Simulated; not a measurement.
Values are calculated unless marked as measured or tabulated.
Ionisation ladder of rubidium, from Rb XXI to Rb XXXII. Each ion is in the ground configuration listed by NIST, and IE = E(next ion) - E(this ion). Code: a radial shooting solver on a logarithmic mesh with Libxc functionals. Model: scalar-relativistic Kohn-Sham, PBE, spin-polarised, spherical densities, point nucleus; open shells are filled with parallel spins first (spin-orbit coupling, left out, can overturn this in heavy ions).

species,configuration,E (hartree),"IE, Delta-SCF (eV)",<r> HOMO (bohr),"IE, NIST (eV)",kind,error (eV)
Rb XXI,[Ne] 3s2 3p5,-2748.40075,910.85,0.443,905,semi-emp.,+5.5
Rb XXII,[Ne] 3s2 3p4,-2714.92772,959.08,0.438,959,semi-emp.,+0.2
Rb XXIII,[Ne] 3s2 3p3,-2679.68225,1023.8,0.432,1024,semi-emp.,-0.2
Rb XXIV,[Ne] 3s2 3p2,-2642.05665,1075.1,0.427,1080,semi-emp.,-4.9
Rb XXV,[Ne] 3s2 3p1,-2602.54750,1125.9,0.423,1125,semi-emp.,+0.9
Rb XXVI,[Ne] 3s2,-2561.17138,1242.6,0.431,1243,semi-emp.,+0.1
Rb XXVII,[Ne] 3s1,-2515.50822,1298.6,0.427,1294.6,semi-emp.,+4.0
Rb XXVIII,[Ne],-2467.78727,3152.7,0.151,3133,semi-emp.,+19.4
Rb XXIX,[He] 2s2 2p5,-2351.92925,3297.8,0.150,3281,semi-emp.,+16.8
Rb XXX,[He] 2s2 2p4,-2230.73743,3441.7,0.148,3443,semi-emp.,-1.3
Rb XXXI,[He] 2s2 2p3,-2104.25851,3639.3,0.146,3600,semi-emp.,+39.3
Rb XXXII,[He] 2s2 2p2,-1970.51842,3793.2,0.144,3815,semi-emp.,-21.8

Reference values: NIST Atomic Spectra Database (exp. = measured, semi-emp. = semi-empirical, theory = theoretical value adopted there). Errors are taken from the NIST values before rounding. The ionisation energy per charge of the ion left behind rises most, in proportion, at Rb XXVIII ([Ne]), from 48.095 to 112.59 eV. Against the entries that are not theoretical the mean signed error is +0.2 % and the largest +1.1 %. Open shells are spherical and high-spin; term and fine-structure splittings are not resolved.

Run times: 13 timed runs behind this took 0.06 to 3.2 s of wall time each (median 0.08 s), on one thread (processor not recorded).
